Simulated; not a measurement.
Results of a calculation; reference values are marked as such.
Species: Bk III. Configuration: [Rn] 5f8 6d1 (not the ground configuration). Level of theory: scalar-relativistic Kohn-Sham, PBE, spin-polarised, spherical densities, point nucleus; open shells are filled with parallel spins first (spin-orbit coupling, left out, can overturn this in heavy ions) (a radial shooting solver on a logarithmic mesh with Libxc functionals).

Normalised radial functions P(r) = r R(r), r in bohr:

r	6s up	6d up	6d down
0.001782	0.1114	0.0000	0.0000
0.002415	0.1265	0.0001	0.0001
0.003299	0.1390	0.0002	0.0002
0.004507	0.1440	0.0005	0.0005
0.006108	0.1360	0.0011	0.0011
0.008345	0.1072	0.0025	0.0023
0.0114	0.0508	0.0054	0.0051
0.01545	-0.0312	0.0112	0.0106
0.02111	-0.1294	0.0227	0.0215
0.02884	-0.2035	0.0433	0.0409
0.03908	-0.1948	0.0745	0.0704
0.05339	-0.0564	0.1145	0.1081
0.07294	0.1709	0.1441	0.1361
0.09886	0.2987	0.1275	0.1204
0.1351	0.1227	0.0300	0.0283
0.1845	-0.2753	-0.1223	-0.1155
0.2501	-0.3868	-0.2024	-0.1911
0.3416	0.0902	-0.0839	-0.0791
0.4667	0.5823	0.1797	0.1698
0.6325	0.2769	0.3130	0.2953
0.8641	-0.6044	0.1218	0.1155
1.18	-1.0615	-0.2818	-0.2641
1.6	-0.8097	-0.6045	-0.5757
2.186	-0.3429	-0.6929	-0.6770
2.986	-0.0793	-0.5505	-0.5635
4.047	-0.0095	-0.3170	-0.3401
5.529	-0.0004	-0.1184	-0.1322
7.553	0.0000	-0.0243	-0.0300

6s up: eigenvalue -73.494 eV, 5 radial nodes at r = 0.0139, 0.0580, 0.149, 0.327, 0.701 bohr, <r> = 1.31 bohr, 90 % of the charge inside 1.86 bohr. 6d up: eigenvalue -15.173 eV, 3 radial nodes at r = 0.144, 0.380, 0.956 bohr, <r> = 2.54 bohr, 90 % of the charge inside 3.84 bohr. 6d down (empty): eigenvalue -13.502 eV, 3 radial nodes at r = 0.144, 0.380, 0.957 bohr, <r> = 2.63 bohr, 90 % of the charge inside 3.98 bohr.

Run time: the run behind this took 0.42 s on one thread (processor not recorded).
